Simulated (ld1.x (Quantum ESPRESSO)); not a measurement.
# chromium (Cr) ultrasoft: all-electron and pseudo phase curves

```json
{
  "Element": "Cr (Z = 24)",
  "Generator": "ld1.x (Quantum ESPRESSO) 7.5",
  "Type": "ultrasoft",
  "Functional": "LDA (PZ)",
  "Relativity": "scalar-relativistic",
  "Frozen core": "[Ne] 3s2",
  "Valence charge": "12",
  "Reference configuration": "3p6 3d5 4s0 4p0 (charge +1)",
  "Partial waves": "4s (bound, empty): rcut 2.10, rcutus 2.70 bohr; 4s channel at 0.7 Ry: rcut 2.10, rcutus 2.70 bohr; 3p (bound): rcut 1.50, rcutus 1.95 bohr; 4p (bound, empty): rcut 1.50, rcutus 1.95 bohr; 3d (bound): rcut 1.20, rcutus 1.50 bohr; 3d channel at 0.3 Ry: rcut 1.20, rcutus 1.50 bohr",
  "Local potential": "all-electron potential smoothed inside 1.30 bohr (lloc = -1)",
  "Core correction": "Bessel-smoothed model core, default radius (core density twice the valence density)",
  "Augmentation charge": "PSQ, inside the norm-conserving radii"
}
```

The phase is arctan(r·u′/u) with u = r·R(r), unwrapped; energies in Ry, scanned from -6 to 5 Ry. A pole is an energy at which the radial function vanishes at the test radius. The pseudo phase is shifted by a multiple of π to meet the all-electron one at the reference energy, and phase errors are pseudo minus all-electron; the curves can meet again beyond the range given. Levels narrower than the energy grid can be missing from the lists of poles. n/a: not evaluated, since a narrow level or a reset projector energy made the automatic matching unsafe.

Question: For each channel, where are the poles, and over which energies does the pseudopotential scatter like the atom?

Answer:

```csv
channel,radius (bohr),reference energy (Ry),"poles, all-electron","poles, pseudo",unbroken range about the reference energy with phases within 0.05 rad,phase error 1 Ry above the reference energy (rad)
s,2.94,-0.75,0.63,0.63,n/a,n/a
p,2.94,-0.45,"-3.84, 1.45","-3.84, -0.71, 0.46",-0.6 to -0.3,-0.263
d,2.94,-0.75,"-0.61, 2.90","-0.61, 2.89",the whole range,+0.000
```

Note: ghost state, extra bound levels that the all-electron valence spectrum of the same l lacks: s at -103.9 eV (p not tested). A true bound ghost makes a file unfit for plane-wave use. Its overlap operator is not positive definite in a basis up to 400 Ry (lowest eigenvalue p -47.03), so the file is unfit for use: the generalised eigenproblem breaks down once the basis is large enough, and its test numbers describe a broken file.

Phases in the p channel:

| E (Ry) | all-electron | pseudo |
| --- | --- | --- |
| -6.00 | 1.420 | 4.562 |
| -5.74 | 1.416 | 4.558 |
| -5.48 | 1.411 | 4.553 |
| -5.22 | 1.406 | 4.548 |
| -4.96 | 1.400 | 4.543 |
| -4.70 | 1.394 | 4.536 |
| -4.44 | 1.385 | 4.528 |
| -4.18 | 1.373 | 4.516 |
| -3.92 | 1.306 | 4.451 |
| -3.66 | -1.753 | 1.391 |
| -3.40 | -1.774 | 1.371 |
| -3.14 | -1.788 | 1.357 |
| -2.88 | -1.803 | 1.344 |
| -2.62 | -1.820 | 1.329 |
| -2.36 | -1.840 | 1.311 |
| -2.10 | -1.865 | 1.289 |
| -1.84 | -1.897 | 1.262 |
| -1.58 | -1.941 | 1.227 |
| -1.32 | -2.004 | 1.180 |
| -1.06 | -2.102 | 1.116 |
| -0.80 | -2.276 | 1.147 |
| -0.54 | -2.634 | -2.656 |
| -0.28 | -3.327 | -3.399 |
| -0.02 | -3.985 | -4.199 |
| 0.24 | -4.314 | -4.549 |
| 0.50 | -4.478 | -4.734 |
| 0.76 | -4.574 | -4.879 |
| 1.02 | -4.639 | -5.046 |
| 1.28 | -4.687 | -5.325 |
| 1.54 | -4.725 | -5.943 |
| 1.80 | -4.759 | -6.820 |
| 2.06 | -4.791 | -7.277 |
| 2.32 | -4.823 | -7.478 |
| 2.58 | -4.857 | -7.585 |
| 2.84 | -4.898 | -7.653 |
| 3.10 | -4.949 | -7.700 |
| 3.36 | -5.020 | -7.734 |
| 3.62 | -5.131 | -7.761 |
| 3.88 | -5.333 | -7.783 |
| 4.14 | -5.766 | -7.802 |
| 4.40 | -6.548 | -7.818 |
| 4.66 | -7.137 | -7.832 |
| 4.92 | -7.407 | -7.845 |

Time and hardware: the calculation behind this needed 1.2 s on one thread (processor not recorded).
